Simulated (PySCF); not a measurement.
The aim was a calculation of C$_{2}$H$_{7}$InO$_{2}$ (SMILES C[CH2][In]([OH])[OH]), singlet, at the geometry of the source list (all electrons, no relativity) with PySCF with CASSCF(8,6)/STO-3G.

Input for PySCF:
```python
from pyscf import gto, scf, mcscf
import numpy

mol = gto.Mole()
mol.atom = '''
    In    0.636100    0.680000    0.855100
    C     0.227900   -1.063100   -0.508600
    C    -1.106700   -0.979900   -1.213600
    H     0.292000   -1.918100    0.158700
    H     1.058300   -1.092400   -1.210800
    H    -1.162100   -0.099000   -1.853500
    H    -1.929700   -0.942600   -0.500000
    H    -1.241800   -1.863000   -1.842900
    O     1.642300    0.471800    2.520400
    H     1.716700    1.327900    2.946300
    O     0.126400    2.581800    0.732000
    H    -0.259400    2.896600   -0.083100
'''
mol.basis = 'sto-3g'
mol.charge = 0
mol.spin = 0
mol.verbose = 3
mol.build()

mf = scf.RHF(mol)
mf.kernel()
mc = mcscf.CASSCF(mf, 6, 8)
mc.fix_spin_(ss=0.0)
mc.max_cycle_macro = 1
mc.kernel()
occ = numpy.linalg.eigvalsh(mc.fcisolver.make_rdm1(mc.ci, mc.ncas, mc.nelecas))[::-1]
ss = mc.fcisolver.spin_square(mc.ci, mc.ncas, mc.nelecas)[0]
print('natural occupations', occ.round(4), ' <S^2>', round(ss, 4))
```

It wrote (shortened):

```
converged SCF energy = -5909.46143673117
CASSCF energy = -5909.48146684727
CASCI E = -5909.48146684727  E(CI) = -12.9252541497381  S^2 = 0.0000000
natural occupations [1.9947 1.9947 1.9876 1.9787 0.0268 0.0174]  <S^2> 0.0
```

Why isn't this the intended calculation, and what should change?

max_cycle_macro is too small. CASSCF stops after one macro-iteration, unconverged, at -5909.48147 Eh. The lines shown give no warning of this (only the SCF is reported as converged), so check `mc.converged`. Mend: leave the default.
```diff
 mc.fix_spin_(ss=0.0)
-mc.max_cycle_macro = 1
 mc.kernel()
```
The mended run converges to -5909.49096 Eh.
